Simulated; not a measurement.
Br6+, configuration [Ar] 3d10 4s1 (the NIST ground configuration).

Method: scalar-relativistic Kohn-Sham, r2SCAN, spin-polarised, spherical densities, finite nucleus; open shells are filled with parallel spins first; meta-GGA in the generalised Kohn-Sham scheme; Fermi nuclear charge, rms radius 4.1629 fm; computed with a radial shooting solver on a logarithmic mesh with Libxc functionals.

Energy parts (Ry):
| part | energy |
|---|---|
| total | -5194.40664 |
| kinetic | 5307.53445 |
| electron-nucleus | -12330.02209 |
| Hartree | 2008.03840 |
| exchange-correlation | -179.95740 |

Orbitals (lengths in bohr, moments of r in powers of bohr; r(90%) holds 90 % of the orbital's charge):
| orbital | occ. | eigenvalue (Ry) | r(90%) | <1/r> | <r> | <r^4> |
|---|---|---|---|---|---|---|
| 1s up | 1 | -988.2683 | 0.0765 | 35.66 | 0.04275 | 0.00001564 |
| 1s down | 1 | -988.2577 | 0.0765 | 35.65 | 0.04275 | 0.00001564 |
| 2s up | 1 | -135.1239 | 0.293 | 7.915 | 0.1893 | 0.003095 |
| 2s down | 1 | -135.1197 | 0.293 | 7.915 | 0.1893 | 0.003094 |
| 2p up | 3 | -119.8256 | 0.270 | 7.731 | 0.1654 | 0.002251 |
| 2p down | 3 | -119.8194 | 0.270 | 7.731 | 0.1654 | 0.002251 |
| 3s up | 1 | -24.56450 | 0.816 | 2.604 | 0.5490 | 0.1895 |
| 3s down | 1 | -24.54855 | 0.816 | 2.603 | 0.5489 | 0.1886 |
| 3p up | 3 | -19.66440 | 0.855 | 2.449 | 0.5611 | 0.2273 |
| 3p down | 3 | -19.64559 | 0.853 | 2.451 | 0.5605 | 0.2246 |
| 3d up | 5 | -11.57967 | 0.948 | 2.174 | 0.5798 | 0.3540 |
| 3d down | 5 | -11.55054 | 0.941 | 2.180 | 0.5767 | 0.3389 |
| 4s up | 1 | -7.15181 | 2.05 | 0.9392 | 1.426 | 7.515 |
| 4s down | 0 | -6.82495 | 2.06 | 0.9442 | 1.427 | 7.687 |

The highest occupied level is 4s up at -97.305 eV. The electron density at the nucleus is 4.494e+04 e/bohr^3 (large components only). The density falls to 0.001 e/bohr^3 at r = 2.51 bohr. Summed over all electrons, <r^2> = 9.567 bohr^2, which gives a Langevin (diamagnetic) susceptibility term of -7.58 x 10^-6 cm^3/mol. For comparison, the ionisation energy in NIST's Atomic Spectra Database is 103.0 eV (semi-empirical). In exact Kohn-Sham theory the highest level is minus the ionisation energy, but local and semilocal functionals leave it too shallow, through self-interaction and a potential that decays too fast; potentials with the right tail come closer. The spin density at the nucleus is 54.02 e/bohr^3 (1s 0.57, 2s 0.32, 3s 0.18, 4s 52.95).

Run time: the calculation behind this took 0.14 s of wall time on one thread (processor not recorded).
